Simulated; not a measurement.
Geometry optimisation, DFT PBE, scalar-relativistic, plane waves, PAW.

Input file:

```yaml
crystal:
  lattice:
    - [7.67918, 0.0, 0.0]
    - [0.0, 7.67918, 0.0]
    - [0.0, 0.0, 19.254362]
  atoms:
    - { symbol: H, position: [0.409392, 0.0, 0.0519363] }
    - { symbol: H, position: [0.090608, 0.0, 0.0519363] }
    - { symbol: H, position: [0.909392, 0.0, 0.0519363] }
    - { symbol: H, position: [0.590608, 0.0, 0.0519363] }
    - { symbol: H, position: [0.409392, 0.5, 0.0519363] }
    - { symbol: H, position: [0.090608, 0.5, 0.0519363] }
    - { symbol: H, position: [0.909392, 0.5, 0.0519363] }
    - { symbol: H, position: [0.590608, 0.5, 0.0519363] }
    - { symbol: Si, position: [0.25, 0.0, 0.0968871] }
    - { symbol: Si, position: [0.75, 0.0, 0.0968871] }
    - { symbol: Si, position: [0.25, 0.5, 0.0968871] }
    - { symbol: Si, position: [0.75, 0.5, 0.0968871] }
    - { symbol: Si, position: [0.25, 0.25, 0.1673906] }
    - { symbol: Si, position: [0.75, 0.25, 0.1673906] }
    - { symbol: Si, position: [0.25, 0.75, 0.1673906] }
    - { symbol: Si, position: [0.75, 0.75, 0.1673906] }
    - { symbol: Si, position: [0.0, 0.25, 0.2378941] }
    - { symbol: Si, position: [0.5, 0.25, 0.2378941] }
    - { symbol: Si, position: [0.0, 0.75, 0.2378941] }
    - { symbol: Si, position: [0.5, 0.75, 0.2378941] }
    - { symbol: Si, position: [0.0, 0.0, 0.3083977] }
    - { symbol: Si, position: [0.5, 0.0, 0.3083977] }
    - { symbol: Si, position: [0.0, 0.5, 0.3083977] }
    - { symbol: Si, position: [0.5, 0.5, 0.3083977] }
    - { symbol: Si, position: [0.25, 0.0969069, 0.3768237] }
    - { symbol: Si, position: [0.75, 0.0969069, 0.3768237] }
    - { symbol: Si, position: [0.25, 0.4030931, 0.3581266] }
    - { symbol: Si, position: [0.75, 0.4030931, 0.3581266] }
    - { symbol: H, position: [0.25, 0.4689802, 0.4287009] }
    - { symbol: H, position: [0.75, 0.4689802, 0.4287009] }
    - { symbol: Si, position: [0.4196021, 0.2264135, 0.4593433] }
    - { symbol: F, position: [0.4537951, 0.3884886, 0.5088905] }
    - { symbol: F, position: [0.385409, 0.0643384, 0.5088905] }
basis:
  ecutwfc: 420.0
kpoints:
  mp_grid: { grid: [2, 2, 1] }
hamiltonian:
  xc: pbe
  pseudopotentials: { kind: paw, paw: { folder: soft_1 } }
scf:
  occupations: { method: gaussian, width: 0.02 }
  lower_state_search: "off"
relax:
  f_tol: 0.03
  max_steps: 60
  adjacent_minimum: "off"
  constraints: [{ sites: [0, 1, 2, 3, 4, 5, 6, 7, 8, 9, 10, 11] }]
```

Launched with:

```bash
$ dft run input.yaml --threads 2 --pin off --max-ram 5120MiB --backend cpu --events-out ev --progress --plain --runs-dir out
```

Problem. Where does it end, and by what steps?

Solution. The run converged. Limits of this set-up: thin slab, slab without dipole correction, no dispersion correction for a molecule that may bind weakly. After 19 steps the energy has fallen by 3.426 eV; F32 moved furthest, 2.40 Å. Joined: Si26–Si31 (3.15 → 2.42 Å).

```
step  energy less start (eV)  largest force component (eV/Å)  accepted
   0                  0.0000                           2.349       yes
   1                 -1.3124                           1.468       yes
   2                 -1.9556                           1.244       yes
   3                 -2.4440                           0.726       yes
   4                 -2.7812                           0.541       yes
   5                 -2.9507                           0.269       yes
   6                 -3.0555                           0.177       yes
   7                 -3.1338                           0.181       yes
   8                 -3.1976                           0.200       yes
   9                 -3.2512                           0.134       yes
  10                 -3.2924                           0.196       yes
  11                 -3.3279                           0.120       yes
  12                 -3.3541                           0.172       yes
  13                 -3.3806                           0.090       yes
  14                 -3.3991                           0.180       yes
  15                 -3.4089                           0.229       yes
  16                 -3.4203                           0.234       yes
  17                 -3.4235                           0.180       yes
  18                 -3.4255                           0.046       yes
  19                 -3.4257                           0.012       yes
```

```xyz
33
Lattice="7.6792 0.0000 0.0000 0.0000 7.6792 0.0000 0.0000 0.0000 19.2544" Properties=species:S:1:pos:R:3
H 3.144 0.000 1.000
H 0.696 0.000 1.000
H 6.983 0.000 1.000
H 4.535 0.000 1.000
H 3.144 3.840 1.000
H 0.696 3.840 1.000
H 6.983 3.840 1.000
H 4.535 3.840 1.000
Si 1.920 0.000 1.865
Si 5.759 0.000 1.865
Si 1.920 3.840 1.865
Si 5.759 3.840 1.865
Si 1.878 1.920 3.162
Si 5.801 1.920 3.162
Si 1.897 5.758 3.279
Si 5.782 5.758 3.279
Si 0.000 1.846 4.576
Si 3.840 2.019 4.377
Si 0.000 5.739 4.759
Si 3.840 5.766 4.630
Si 0.000 0.033 6.167
Si 3.839 0.165 5.723
Si 0.000 3.698 6.003
Si 3.839 3.778 5.934
Si 2.081 0.710 7.209
Si 5.598 0.710 7.208
Si 1.959 3.124 7.185
Si 5.720 3.124 7.185
H 1.987 3.663 8.584
H 5.693 3.662 8.585
Si 3.840 0.057 8.736
F 3.840 0.646 10.237
F 3.839 -1.553 8.914
```

Whether the end is a true minimum wasn't checked by a vibrational analysis.

The run took 3.4 min on 2 threads of Arm Neoverse V1 (shared host), peak memory 1.5 GiB.
